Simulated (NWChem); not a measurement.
# GaNH3F3; SMILES of its parts N.[F][Ga]([F])[F]

```xyz
8

Ga     0.0000     0.0000     0.1788
F      0.6787     1.5896     0.4843
F      1.0373    -1.3826     0.4843
F     -1.7160    -0.2070     0.4843
N      0.0000     0.0000    -1.8746
H     -0.9511    -0.1165    -2.2280
H      0.5765    -0.7655    -2.2280
H      0.3747     0.8820    -2.2280
```
Atoms are numbered in this order, from 1.

Results from NWChem. Pople sets run with spherical d functions. Geometry: optimised at PBE0/def2-SVP. GIAO values for the isolated, static molecule; σ is the absolute isotropic shielding, δ = σ(reference) − σ with the isolated reference molecule computed at the same levels (19F: trichlorofluoromethane, 1H: tetramethylsilane, 15N: ammonia).

For level Hartree-Fock/6-31G*:

```
Item          Value
-----------  ------
σ Ga1 (ppm)  1936.7
δ F2 (ppm)   -154.3
δ N5 (ppm)      9.6
δ H6 (ppm)     2.18
```

Problem. How do the values read with level KT2/pcSseg-1 instead?

Solution. 
- σ Ga1 (ppm): 1607.5
- δ F2 (ppm): -217.8
- δ N5 (ppm): 33.2
- δ H6 (ppm): 1.99
